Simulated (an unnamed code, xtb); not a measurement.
One start relaxed at several levels (xtb for GFN2-xTB, else the unnamed code in def2-TZVP; the unnamed code runs restricted): Be2Br4, start arrangement: two intended bridges, planar ring.

```xyz
6

Be    -0.5006    -1.0612    -1.1170
Be     0.5006     1.0612     1.1170
Br    -1.1681    -2.4761    -2.6063
Br     1.1681     2.4761     2.6063
Br    -0.0886     1.2349    -1.1335
Br     0.0886    -1.2349     1.1335
```
Charge 0, spin multiplicity 1.

Bonds are judged by distance (1.2 times the sum of covalent radii, 1.32 for bridging hydrogen, 1.5 where pieces are held stiffly; atoms across a flat four-ring of two O, N, S or halogen bridges, and doubly bridged s-block atoms, are not joined).

| level | first stationary point | lowering from it (kcal/mol) | final structure | point group | Be–Br bonds (Å) | lowest mode (cm⁻¹) | rough cost (core-s, shared machine) |
|---|---|---|---|---|---|---|---|
| GFN2-xTB | very flat minimum (lowest mode 18 cm⁻¹; its symmetry is not resolved) | 0.0 | network as at the start; planar, 6 bonds (2 Be with 3 neighbours, 2 Br with 1 neighbour, 2 Br with 2 neighbours) | D2h | 1.969 to 2.189 | 18 | - |
| B3LYP (VWN5)-D3(BJ) | not tested (no Hessian) | 0.0 | network as at the start; planar, 6 bonds (2 Be with 3 neighbours, 2 Br with 1 neighbour, 2 Br with 2 neighbours) | D2h | 1.986 to 2.165 | - | 400 |
